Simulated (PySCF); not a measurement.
[Fe(NCS)4]2-: Fe(II) (d6), charge -2. The structure is a PBE0-D3(BJ)/def2-SVP, IEF-PCM water geometry optimised for multiplicity 5; coordination tetrahedral, point group C1, metal–donor distances 2.00 Å.

Method (PySCF 2.14, density fitting): CASSCF(6,5) with orbitals averaged over all microstates of the shell, strongly contracted NEVPT2 on the averaged canonical orbitals; basis x2c-TZVPall on the metal, x2c-SVPall elsewhere; spin-free X2C; IEF-PCM water; spin-orbit coupling by state interaction with the mean-field operator over all roots.

CASSCF energies above the lowest CASSCF root:

```
                     state  CASSCF / cm⁻¹
                   5E-like              0
                   5E-like            269
                  5T2-like           3679
                  5T2-like           4549
                  5T2-like           4596
                  3T1-like          18796
                  3T1-like          18832
                  3T1-like          19435
                   3E-like          21498
                   3E-like          21553
a 2S+1 = 3 state (50 % 3H)          22232
a 2S+1 = 3 state (50 % 3H)          22267
                  3T1-like          22710
                  3T2-like          22890
a 2S+1 = 3 state (58 % 3H)          23430
a 2S+1 = 3 state (58 % 3H)          23461
                  3A2-like          25219
                  3T1-like          25614
                  3T1-like          26226
                  3T1-like          26260
                  3T2-like          26556
                  3A1-like          26772
```

Problem. How does dynamic correlation (SC-NEVPT2) move these states?

Solution. 
| state | NEVPT2 / cm⁻¹ | shift / cm⁻¹ |
| --- | --- | --- |
| 5E-like | 0 | 0 |
| 5E-like | 269 | 0 |
| 5T2-like | 4333 | +654 |
| 5T2-like | 5348 | +798 |
| 5T2-like | 5402 | +805 |
| 3T1-like | 16476 | -2320 |
| 3T1-like | 16527 | -2305 |
| 3T1-like | 17375 | -2060 |
| 3E-like | 20367 | -1130 |
| 3E-like | 20445 | -1108 |
| a 2S+1 = 3 state (50 % 3H) | 20067 | -2165 |
| a 2S+1 = 3 state (50 % 3H) | 20111 | -2157 |
| 3T1-like | 20332 | -2377 |
| 3T2-like | 21398 | -1492 |
| a 2S+1 = 3 state (58 % 3H) | 21695 | -1735 |
| a 2S+1 = 3 state (58 % 3H) | 21736 | -1725 |
| 3A2-like | 22546 | -2674 |
| 3T1-like | 24445 | -1169 |
| 3T1-like | 25288 | -937 |
| 3T1-like | 25332 | -928 |
| 3T2-like | 24906 | -1650 |
| 3A1-like | 24435 | -2337 |

5E-like (269 cm⁻¹) lies within 300 cm⁻¹ of 5E-like at NEVPT2 level, inside the method's error: they are parts of one split term, whose order is undecided. NEVPT2 lifts 5T2-like from 3679 to 4333 cm⁻¹; on the d shell alone such lifts tend to overshoot. Gaps between spin states lean to high spin in this active space.

Run time: the PySCF run behind this (13 atoms in its input) needed 49 s of wall time on one thread of Arm Neoverse V1, with a peak memory of 1.2 GiB. The host was shared, so the time is rough.
